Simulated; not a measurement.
Reaction (redistribution): `B[SiH](F)S` + `CC[Si](F)(F)Cl` → `B[SiH](F)CC` + `F[Si](F)(S)Cl`

Calculated with an electronic-structure code (gas phase, PBE0-D4/def2-TZVP geometries, no zero-point term in ΔE). CCSD(T)/CBS is the MP2 limit (def2-TZVPP, def2-QZVPP) plus CCSD(T) − MP2 in def2-TZVPP, frozen cores. DFT in def2-TZVPP. One conformer a species, not always the lowest. Close contacts that the SMILES don't draw, and that count in the energies: S···B 2.08 Å in `B[SiH](F)S`.

| level | ΔE (kcal/mol) | difference from CCSD(T)/CBS |
| --- | --- | --- |
| PBE-D4 | 14.1 | 7.0 |
| r2SCAN-D4 | 11.4 | 4.3 |
| PBE0-D4 | 11.5 | 4.4 |
| ωB97X-V | 7.1 | 0.0 |
| r2SCAN | 11.3 | 4.2 |
| CCSD/def2-TZVPP | 5.3 | -1.8 |
| CCSD(T)/def2-TZVPP | 7.5 | 0.4 |
| SCS-MP2/def2-QZVPP | 5.9 | -1.2 |
| HF/CBS(def2) | -5.7 | -12.8 |
| CCSD/CBS(def2) | 5.0 | -2.1 |
| CCSD(T)/CBS | 7.1 | 0 |

Largest T1 diagnostic among the species: 0.013.

From PBE to PBE0 (25 % exact exchange), in def2-TZVPP and without D4, ΔE moves by −2.6 kcal/mol. In def2-TZVPP, CCSD(T) changes the Hartree–Fock value by +12.8 kcal/mol (the triples alone add +2.2 kcal/mol) and MP2 changes it by +14.6 kcal/mol.

CCSD(T)/CBS has its own doubt, a few kJ/mol and more with outer-core shells, so smaller differences from it don't rank the levels.

Wall-clock times of runs on species here (6 to 13 atoms): PBE-D4/def2-TZVPP single point (4 runs), 2.1 to 3.3 s each; CCSD(T)/def2-TZVPP single point (4 runs), 51 s to 6.2 min each. They ran on 2 to 4 threads of various AMD EPYC and Arm Neoverse processors (where recorded). Some hosts were shared, so the times are rough. The program was a development build.
